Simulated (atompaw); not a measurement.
How hard is this Cm PAW (atompaw) potential?

```
Element                 : Cm (Z = 96)
Generator               : atompaw 4.2.0.5
Type                    : PAW
Functional              : LDA (PW92)
Relativity              : scalar-relativistic
Frozen core             : [Xe] 4f14 5d10 5f7
Valence charge          : 11
Reference configuration : 6s2 6p6 6d1 7s1 7p1
Partial waves           : 6s (bound): rc 1.95 bohr; 7s (bound): rc 2.30 bohr; 6p (bound): rc 2.30 bohr; 7p (bound): rc 3.00 bohr; 6d (bound): rc 3.00 bohr; 6d channel at 0.5 Ry: rc 3.00 bohr
Local potential         : ultrasoft scheme with l = 3 at 0 Ry, radius 2.65 bohr
Core correction         : smooth core density matched at 2.70 bohr
Augmentation charge     : besselshape compensation charge, radius 2.95 bohr; PAW radius 3.00 bohr; waves and projectors: custom polynom vanderbiltortho
```

The pseudo-atom Hamiltonian at the reference potential is diagonalised in spherical Bessel functions j_l(qr) that vanish at 20 bohr, with q² up to the cutoff. All-electron valence levels (Ry): 6s -4.2542, 7s -0.4194, 6p -2.0346, 7p -0.1396, 6d -0.2496.

Problem. How do the lowest levels (Ry) of each channel move with the cutoff, and are there ghosts?

Solution.

| cutoff (Ry) | s #1 | s #2 | s #3 | p #1 | p #2 | d #1 | d #2 | f #1 | f #2 | Σ f·Δε (mRy) |
| --- | --- | --- | --- | --- | --- | --- | --- | --- | --- | --- |
| 8 | -4.2203 | -0.4167 | -0.0364 | -1.9303 | -0.1394 | -0.2476 | 0.0227 | 0.0744 | 0.1802 | 698.6 |
| 12 | -4.2530 | -0.4189 | -0.0366 | -2.0318 | -0.1395 | -0.2492 | 0.0226 | 0.0744 | 0.1801 | 20.2 |
| 15 | -4.2531 | -0.4190 | -0.0367 | -2.0333 | -0.1396 | -0.2494 | 0.0226 | 0.0744 | 0.1801 | 10.7 |
| 21 | -4.2540 | -0.4194 | -0.0367 | -2.0341 | -0.1396 | -0.2496 | 0.0226 | 0.0744 | 0.1801 | 3.0 |
| 25 | -4.2542 | -0.4194 | -0.0367 | -2.0345 | -0.1396 | -0.2496 | 0.0226 | 0.0744 | 0.1801 | 0.5 |
| 35 | -4.2542 | -0.4194 | -0.0367 | -2.0346 | -0.1396 | -0.2496 | 0.0226 | 0.0744 | 0.1801 | 0.2 |
| 400 | -4.2542 | -0.4194 | -0.0367 | -2.0346 | -0.1396 | -0.2496 | 0.0226 | 0.0744 | 0.1801 | 0.0 |

Result: no extra level below or beside the all-electron valence levels (s, p, d, f tested); 10 mRy is reached at 18 Ry and 1 mRy at 25 Ry.

Time and hardware: the atompaw run behind this needed 15 s (wall time) on one thread (processor not recorded).
